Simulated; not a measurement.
Coupled-cluster diagnostics for Ru(C6H6)Cl2(py) (C₁₁H₁₁Cl₂NRu).

Geometry of the singlet (PBE-D4/def2-SVP):

```tsv
atom	x (Å)	y (Å)	z (Å)
Ru1	0.863	0.435	-0.728
C2	-0.732	-0.602	-1.744
C3	-0.848	0.791	-2.070
C4	0.312	1.475	-2.548
C5	1.544	0.778	-2.783
C6	1.618	-0.615	-2.468
C7	0.477	-1.332	-1.987
H8	-1.576	-1.111	-1.250
H9	-1.770	1.346	-1.845
H10	0.288	2.570	-2.644
H11	2.448	1.332	-3.069
H12	2.595	-1.121	-2.502
H13	0.563	-2.389	-1.698
Cl14	1.208	2.593	0.225
Cl15	2.833	-0.306	0.391
N16	-0.101	0.007	1.093
C17	0.141	-1.157	1.738
C18	-0.552	-1.512	2.901
C19	-1.516	-0.635	3.418
C20	-1.744	0.578	2.753
C21	-1.014	0.870	1.596
H22	0.944	-1.775	1.311
H23	-0.322	-2.467	3.394
H24	-2.076	-0.889	4.331
H25	-2.475	1.309	3.127
H26	-1.107	1.826	1.059
```

In the def2 sets Ru takes a core potential; there is no spin–orbit coupling. Correlated methods freeze 22 core orbitals; core or outer-core shells of Ru are correlated, in sets that lack core-valence functions.

Q: Estimate the CCSD(T) correlation energy, the shares of MP2 and (T), T1 and the reference's ⟨S²⟩ for: charge 0, singlet, own geometry in def2-SVP; and the rough time on 2 threads of AMD EPYC 7R13 on a shared host and a share (18 GiB) of an NVIDIA H100 80GB HBM3.

A: 
| state | basis | correlation (eV) | MP2 share (%) | (T) share (%) | T1 | ⟨S²⟩ (pure) | wall time | remarks |
| --- | --- | --- | --- | --- | --- | --- | --- | --- |
| charge 0, singlet, own geometry | def2-SVP | -68.440 | 94.0 | 4.6 | 0.026 | 0.00 (0.00) | 20 s | restricted SCF unstable |
Customary marks for T1 are 0.02 (closed shells), 0.045 (open shells) and about 0.05 (3d metals). T1 exceeds 0.02 in 1 of 1 rows and 0.045 in 0; the higher it lies, the less the single-reference result can be trusted.
